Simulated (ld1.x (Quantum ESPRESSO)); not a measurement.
**LDA (PZ) RRKJ dataset for Fr (Z = 87), scalar-relativistic all-electron reference.**

ld1.x (Quantum ESPRESSO) 7.5 was run on this input:

```
&input
   title='Fr', zed=87., rel=1, dft='PZ', iswitch=3,
   config='[Rn] 6d0 7s0.5 7p0.5',
   nld=3, rlderiv=4.55, eminld=-4.0, emaxld=5.0, deld=0.02
 /
 &inputp
   pseudotype=2, tm=.false., rho0=0.02, lloc=2,
   nlcc=.false.,
   file_pseudopw='Fr.UPF', file_wfcaegen='ae.wfc', file_wfcncgen='nc.wfc', file_beta='beta', file_chi='chi'
 /
3
6S  1  0   2.00   0.00  2.05  2.05  0.0
6P  2  1   6.00   0.00  3.50  3.50  0.0
6D  3  2   0.00   0.00  4.20  4.20  0.0
 &test
   configts(1)='6s2 6p6 6d0 7s0.5 7p0.5'
 /
```

Command:

```bash
ld1.x < Fr.in > Fr.out
```

The program printed (shortened: banner, matrices, multipoles, cross overlaps and the repeated all-electron block are left out):

```
Program LD1 v.7.5
     --------------------------- All-electron run ----------------------------

     Fr
     scalar relativistic calculation

     atomic number is 87.00
     dft =PZ   lsd =0 sic =0 latt =0  beta=0.20 tr2=1.0E-14
     Exchange-correlation= PZ
                           (   1   1   0   0   0   0   0)
     mesh =1287 r(mesh) = 100.39294 a.u. xmin = -7.00 dx = 0.01250
     1 Ry =  13.60569312 eV, c = 137.03599908

     n l     nl                  e(Ry)          e(Ha)          e(eV)
     1 0     1S 1( 2.00)     -7448.6405     -3724.3203   -101343.9168
     2 0     2S 1( 2.00)     -1362.7740      -681.3870    -18541.4847
     2 1     2P 1( 6.00)     -1151.9081      -575.9540    -15672.5078
     3 0     3S 1( 2.00)      -336.1726      -168.0863     -4573.8608
     3 1     3P 1( 6.00)      -276.7796      -138.3898     -3765.7777
     4 0     4S 1( 2.00)       -81.3137       -40.6569     -1106.3296
     4 1     4P 1( 6.00)       -61.8789       -30.9394      -841.9047
     3 2     3D 1(10.00)      -220.8405      -110.4202     -3004.6879
     5 0     5S 1( 2.00)       -16.3683        -8.1841      -222.7014
     5 1     5P 1( 6.00)       -10.6087        -5.3043      -144.3386
     4 2     4D 1(10.00)       -40.8604       -20.4302      -555.9343
     6 0     6S 1( 2.00)        -2.1657        -1.0829       -29.4662
     5 2     5D 1(10.00)        -4.2976        -2.1488       -58.4714
     4 3     4F 1(14.00)       -18.0275        -9.0137      -245.2762
     6 1     6P 1( 6.00)        -0.9619        -0.4809       -13.0873
     6 2     6D 1( 0.00)        -0.0554        -0.0277        -0.7533
     7 0     7S 1( 0.50)        -0.2024        -0.1012        -2.7533
     7 1     7P 1( 0.50)        -0.0755        -0.0378        -1.0274

     final scf error:  5.4E-15 reached in  26 iterations

     Etot =  -48492.144324 Ry,  -24246.072162 Ha, -659769.234546 eV

     Ekin =   55862.088729 Ry,   27931.044364 Ha,  760042.436452 eV
     Encl = -121867.755266 Ry,  -60933.877633 Ha,-1658095.279732 eV
     Eh   =   18344.392590 Ry,    9172.196295 Ha,  249588.176104 eV
     Exc  =    -830.870377 Ry,    -415.435188 Ha,  -11304.567370 eV

     normalization and overlap integrals

     s(1S/1S) =  1.000000  <r> =   0.0148  <r2> =    0.0003  r(max) =   0.0090
     s(2S/2S) =  1.000000  <r> =   0.0622  <r2> =    0.0046  r(max) =   0.0528
     s(2P/2P) =  1.000000  <r> =   0.0572  <r2> =    0.0040  r(max) =   0.0443
     s(3S/3S) =  1.000000  <r> =   0.1605  <r2> =    0.0295  r(max) =   0.1491
     s(3P/3P) =  1.000000  <r> =   0.1636  <r2> =    0.0311  r(max) =   0.1491
     s(4S/4S) =  1.000000  <r> =   0.3503  <r2> =    0.1384  r(max) =   0.3317
     s(4P/4P) =  1.000000  <r> =   0.3754  <r2> =    0.1600  r(max) =   0.3531
     s(3D/3D) =  1.000000  <r> =   0.1484  <r2> =    0.0258  r(max) =   0.1220
     s(5S/5S) =  1.000000  <r> =   0.7491  <r2> =    0.6276  r(max) =   0.7023
     s(5P/5P) =  1.000000  <r> =   0.8473  <r2> =    0.8070  r(max) =   0.7859
     s(4D/4D) =  1.000000  <r> =   0.3916  <r2> =    0.1766  r(max) =   0.3576
     s(6S/6S) =  1.000000  <r> =   1.7572  <r2> =    3.4637  r(max) =   1.5826
     s(5D/5D) =  1.000000  <r> =   1.0347  <r2> =    1.2229  r(max) =   0.9131
     s(4F/4F) =  1.000000  <r> =   0.3972  <r2> =    0.1864  r(max) =   0.3156
     s(6P/6P) =  1.000000  <r> =   2.2527  <r2> =    5.7637  r(max) =   1.9330
     s(6D/6D) =  1.000000  <r> =   6.1617  <r2> =   47.6989  r(max) =   3.8927
     s(7S/7S) =  1.000000  <r> =   5.3152  <r2> =   32.2259  r(max) =   4.4110
     s(7P/7P) =  1.000000  <r> =   8.1597  <r2> =   75.7711  r(max) =   6.9178

     ------------------------ End of All-electron run ------------------------

     --------------------- Generating NC pseudopotential ---------------------

      Generating local pot.: lloc=2, matching radius rcloc =   4.2000

      Wfc   6S  rcut= 2.032  Estimated cut-off energy=       12.10 Ry
      Using 4 Bessel functions for this wfc, rho(0) = 0.020
      This function has    0 nodes for 0 < r <    2.032

      Wfc   6P  rcut= 3.522  Estimated cut-off energy=       14.84 Ry
      This function has    0 nodes for 0 < r <    3.522

     ------------------- End of pseudopotential generation -------------------

     Computing logarithmic derivative in   4.55107
     Message from routine compute phi:
     negative determinant

      ld=  -0.077531 f2ae -0.065612 faenor  0.459866
     Message from routine compute phi:
     negative determinant

      ld=  -0.047811 f2ae  0.020450 faenor  0.481719
     Computing logarithmic derivative in   4.55107
     Computing the partial wave expansion
     R is outside the sphere for l=    0 j= 0.00
     R is outside the sphere for l=    1 j= 0.00
       no projector for channel:   2

     ---------------------- Testing the pseudopotential ----------------------

     Fr
     scalar relativistic calculation

     atomic number is 87.00   valence charge is  9.00
     dft =PZ   lsd =0 sic =0 latt =0  beta=0.20 tr2=1.0E-14
     mesh =1287 r(mesh) = 100.39294 xmin = -7.00 dx = 0.01250

     n l     nl             e AE (Ry)        e PS (Ry)    De AE-PS (Ry)
     1 0     6S   1( 2.00)       -2.16573       -2.16573       -0.00000
     2 1     6P   1( 6.00)       -0.96190       -0.96190       -0.00000
     3 2     6D   1( 0.00)       -0.05537       -0.05542        0.00006
     2 0     7S   1( 0.50)       -0.20236       -0.21639        0.01403  !
     3 1     7P   1( 0.50)       -0.07551       -0.07638        0.00086

     eps = 2.3E-17  iter =  3

     Etot =  -48492.144324 Ry,  -24246.072162 Ha, -659769.234546 eV
     Etotps =   -38.926912 Ry,     -19.463456 Ha,    -529.627617 eV

     Ekin =       9.048363 Ry,       4.524182 Ha,     123.109253 eV
     Encl =     -68.172719 Ry,     -34.086360 Ha,    -927.537098 eV
     Ehrt =      30.433349 Ry,      15.216675 Ha,     414.066810 eV
     Ecxc =      -5.749104 Ry,      -2.874552 Ha,     -78.220551 eV
     Epseu=      -4.486801 Ry,      -2.243400 Ha,     -61.046031 eV

     ---------------------- End of pseudopotential test ----------------------
```

Generation and configuration tests took about 4.2 s on one core of a shared server CPU.

Transferability test of the new file with ld1.x, input:

```
&input
   title='Fr', zed=87., rel=1, dft='PZ', iswitch=2,
   config='[Rn] 6d0 7s0.5 7p0.5'
 /
 &test
   file_pseudo='Fr.UPF', nconf=10,
   configts(1)='6s2 6p6 6d0 7s0.5 7p0.5',
   configts(2)='6s2 6p6 6d0 7s1 7p0',
   configts(3)='6s2 6p6 6d0 7s0 7p0',
   configts(4)='6s2 6p6 6d0 7s0.5 7p0',
   configts(5)='6s2 6p5 6d0 7s1 7p0',
   configts(6)='6s2 6p6 6d0 7s0 7p1',
   configts(7)='6s2 6p6 6d0.5 7s0.5 7p0',
   configts(8)='6s2 6p6 6d1 7s0 7p0',
   configts(9)='6s2 6p6 6d0 7s0.5 7p0.5', lsdts(9)=1,
   configts(10)='6s2 6p6 6d0 7s1 7p0', lsdts(10)=1
 /
```

```bash
ld1.x < Fr.test.in > Fr.test.out
```

Pseudopotential blocks of its output, shortened (energy terms left out; the distinct warnings before each block abridged to one line each):

```
     Warning: n=1, l=0 expected 0 nodes, found 1
     ---------------------- Testing the pseudopotential ----------------------

     n l     nl             e AE (Ry)        e PS (Ry)    De AE-PS (Ry)
     1 0     6S   1( 2.00)       -2.16573       -2.16573       -0.00000
     2 1     6P   1( 6.00)       -0.96190       -0.96190       -0.00000
     3 2     6D   1( 0.00)       -0.05537       -0.05542        0.00006
     2 0     7S   1( 0.50)       -0.20236       -0.21639        0.01403  !
     3 1     7P   1( 0.50)       -0.07551       -0.07638        0.00086

     eps = 8.7E-15  iter = 21

     Etot =  -48492.144324 Ry,  -24246.072162 Ha, -659769.234546 eV
     Etotps =   -38.926911 Ry,     -19.463456 Ha,    -529.627609 eV

     ---------------------- End of pseudopotential test ----------------------

          ---------------------- Testing the pseudopotential ----------------------

     n l     nl             e AE (Ry)        e PS (Ry)    De AE-PS (Ry)
     1 0     6S   1( 2.00)       -2.10907       -2.10132       -0.00774  !
     2 1     6P   1( 6.00)       -0.90706       -0.90044       -0.00662  !
     3 2     6D   1( 0.00)       -0.02305       -0.01999       -0.00305
     2 0     7S   1( 1.00)       -0.17172       -0.18107        0.00935  !
     3 1     7P   1( 0.00)       -0.04780       -0.04578       -0.00203

     eps = 7.9E-15  iter = 25

     Etot =  -48492.206655 Ry,  -24246.103328 Ha, -659770.082606 eV
     Etotps =   -38.995251 Ry,     -19.497626 Ha,    -530.557425 eV
     dEtot_ae =      -0.062331 Ry
     dEtot_ps =      -0.068340 Ry,   Delta E=       0.006009 Ry

     ---------------------- End of pseudopotential test ----------------------

          ---------------------- Testing the pseudopotential ----------------------

     n l     nl             e AE (Ry)        e PS (Ry)    De AE-PS (Ry)
     1 0     6S   1( 2.00)       -2.50247       -2.51552        0.01305  !
     2 1     6P   1( 6.00)       -1.29438       -1.30581        0.01143  !
     3 2     6D   1( 0.00)       -0.30466       -0.31119        0.00653  !
     2 0     7S   1( 0.00)       -0.44096       -0.47149        0.03053  !
     3 1     7P   1( 0.00)       -0.23988       -0.24682        0.00695  !

     eps = 4.8E-16  iter =  9

     Etot =  -48491.898450 Ry,  -24245.949225 Ha, -659765.889263 eV
     Etotps =   -38.669427 Ry,     -19.334713 Ha,    -526.124355 eV
     dEtot_ae =       0.245874 Ry
     dEtot_ps =       0.257484 Ry,   Delta E=      -0.011611 Ry

     ---------------------- End of pseudopotential test ----------------------

          ---------------------- Testing the pseudopotential ----------------------

     n l     nl             e AE (Ry)        e PS (Ry)    De AE-PS (Ry)
     1 0     6S   1( 2.00)       -2.29480       -2.29542        0.00062
     2 1     6P   1( 6.00)       -1.09053       -1.09133        0.00080
     3 2     6D   1( 0.00)       -0.15743       -0.15721       -0.00021
     2 0     7S   1( 0.50)       -0.30829       -0.32503        0.01674  !
     3 1     7P   1( 0.00)       -0.15144       -0.15145        0.00001

     eps = 8.1E-15  iter = 12

     Etot =  -48492.087036 Ry,  -24246.043518 Ha, -659768.455109 eV
     Etotps =   -38.869229 Ry,     -19.434614 Ha,    -528.842796 eV
     dEtot_ae =       0.057288 Ry
     dEtot_ps =       0.057683 Ry,   Delta E=      -0.000395 Ry

     ---------------------- End of pseudopotential test ----------------------

          Warning: n=2, l=1 expected 0 nodes, found 1
     ---------------------- Testing the pseudopotential ----------------------

     n l     nl             e AE (Ry)        e PS (Ry)    De AE-PS (Ry)
     1 0     6S   1( 2.00)       -2.77572       -2.74786       -0.02786  !
     2 1     6P   1( 5.00)       -1.52658       -1.50653       -0.02005  !
     3 2     6D   1( 0.00)       -0.44730       -0.43573       -0.01157  !
     2 0     7S   1( 1.00)       -0.56575       -0.59184        0.02609  !
     3 1     7P   1( 0.00)       -0.34406       -0.34068       -0.00338

     eps = 9.1E-15  iter = 10

     Etot =  -48490.997758 Ry,  -24245.498879 Ha, -659753.634717 eV
     Etotps =   -37.798219 Ry,     -18.899110 Ha,    -514.270975 eV
     dEtot_ae =       1.146566 Ry
     dEtot_ps =       1.128692 Ry,   Delta E=       0.017874 Ry

     ---------------------- End of pseudopotential test ----------------------

          ---------------------- Testing the pseudopotential ----------------------

     n l     nl             e AE (Ry)        e PS (Ry)    De AE-PS (Ry)
     1 0     6S   1( 2.00)       -2.21877       -2.22699        0.00822  !
     2 1     6P   1( 6.00)       -1.01287       -1.01967        0.00680  !
     3 2     6D   1( 0.00)       -0.08271       -0.08546        0.00275
     2 0     7S   1( 0.00)       -0.22832       -0.24700        0.01868  !
     3 1     7P   1( 1.00)       -0.09558       -0.09824        0.00266

     eps = 3.2E-15  iter = 12

     Etot =  -48492.079417 Ry,  -24246.039708 Ha, -659768.351441 eV
     Etotps =   -38.854740 Ry,     -19.427370 Ha,    -528.645671 eV
     dEtot_ae =       0.064907 Ry
     dEtot_ps =       0.072171 Ry,   Delta E=      -0.007264 Ry

     ---------------------- End of pseudopotential test ----------------------

          ---------------------- Testing the pseudopotential ----------------------

     n l     nl             e AE (Ry)        e PS (Ry)    De AE-PS (Ry)
     1 0     6S   1( 2.00)       -2.12901       -2.13157        0.00256
     2 1     6P   1( 6.00)       -0.92675       -0.92907        0.00233
     3 2     6D   1( 0.50)       -0.03745       -0.03845        0.00101
     2 0     7S   1( 0.50)       -0.18385       -0.19803        0.01419  !
     3 1     7P   1( 0.00)       -0.06207       -0.06336        0.00129

     eps = 8.7E-15  iter = 16

     Etot =  -48492.133057 Ry,  -24246.066529 Ha, -659769.081255 eV
     Etotps =   -38.915298 Ry,     -19.457649 Ha,    -529.469608 eV
     dEtot_ae =       0.011267 Ry
     dEtot_ps =       0.011613 Ry,   Delta E=      -0.000346 Ry

     ---------------------- End of pseudopotential test ----------------------

          ---------------------- Testing the pseudopotential ----------------------

     n l     nl             e AE (Ry)        e PS (Ry)    De AE-PS (Ry)
     1 0     6S   1( 2.00)       -2.14598       -2.15557        0.00959  !
     2 1     6P   1( 6.00)       -0.94357       -0.95153        0.00796  !
     3 2     6D   1( 1.00)       -0.04811       -0.05071        0.00261
     2 0     7S   1( 0.00)       -0.19330       -0.21023        0.01693  !
     3 1     7P   1( 0.00)       -0.07192       -0.07431        0.00239

     eps = 9.5E-15  iter = 16

     Etot =  -48492.060233 Ry,  -24246.030116 Ha, -659768.090431 eV
     Etotps =   -38.835545 Ry,     -19.417772 Ha,    -528.384507 eV
     dEtot_ae =       0.084091 Ry
     dEtot_ps =       0.091366 Ry,   Delta E=      -0.007275 Ry

     ---------------------- End of pseudopotential test ----------------------

          ---------------------- Testing the pseudopotential ----------------------

     n l     nl             e AE (Ry)        e PS (Ry)    De AE-PS (Ry)
     1 0     6S   1( 1.00)       -2.16285       -2.16409        0.00124
     2 1     6P   1( 3.00)       -0.96018       -0.96110        0.00091
     3 2     6D   1( 0.00)       -0.06214       -0.06228        0.00014
     2 0     7S   1( 0.50)       -0.21135       -0.22531        0.01396  !
     3 1     7P   1( 0.50)       -0.08247       -0.08332        0.00085
     1 0     6S   2( 1.00)       -2.16122       -2.16033       -0.00089
     2 1     6P   2( 3.00)       -0.95629       -0.95566       -0.00063
     3 2     6D   2( 0.00)       -0.03703       -0.03737        0.00034
     2 0     7S   2( 0.00)       -0.18129       -0.19618        0.01489  !
     3 1     7P   2( 0.00)       -0.05542       -0.05668        0.00126

     eps = 1.5E-15  iter = 17

     Etot =  -48492.150222 Ry,  -24246.075111 Ha, -659769.314798 eV
     Etotps =   -38.932740 Ry,     -19.466370 Ha,    -529.706914 eV
     dEtot_ae =      -0.005898 Ry
     dEtot_ps =      -0.005829 Ry,   Delta E=      -0.000070 Ry

     ---------------------- End of pseudopotential test ----------------------

          ---------------------- Testing the pseudopotential ----------------------

     n l     nl             e AE (Ry)        e PS (Ry)    De AE-PS (Ry)
     1 0     6S   1( 1.00)       -2.10727       -2.10117       -0.00610  !
     2 1     6P   1( 3.00)       -0.90714       -0.90179       -0.00535  !
     3 2     6D   1( 0.00)       -0.03125       -0.02810       -0.00315
     2 0     7S   1( 1.00)       -0.18325       -0.19281        0.00956  !
     3 1     7P   1( 0.00)       -0.05446       -0.05223       -0.00224
     1 0     6S   2( 1.00)       -2.10526       -2.09602       -0.00924  !
     2 1     6P   2( 3.00)       -0.90138       -0.89364       -0.00774  !
     3 2     6D   2( 0.00)       -0.00522       -0.00302       -0.00220
     2 0     7S   2( 0.00)       -0.14855       -0.15857        0.01003  !
     3 1     7P   2( 0.00)       -0.03054       -0.02945       -0.00109

     eps = 7.2E-15  iter = 19

     Etot =  -48492.214313 Ry,  -24246.107157 Ha, -659770.186803 eV
     Etotps =   -39.002941 Ry,     -19.501470 Ha,    -530.662044 eV
     dEtot_ae =      -0.069990 Ry
     dEtot_ps =      -0.076030 Ry,   Delta E=       0.006040 Ry

     ---------------------- End of pseudopotential test ----------------------
```
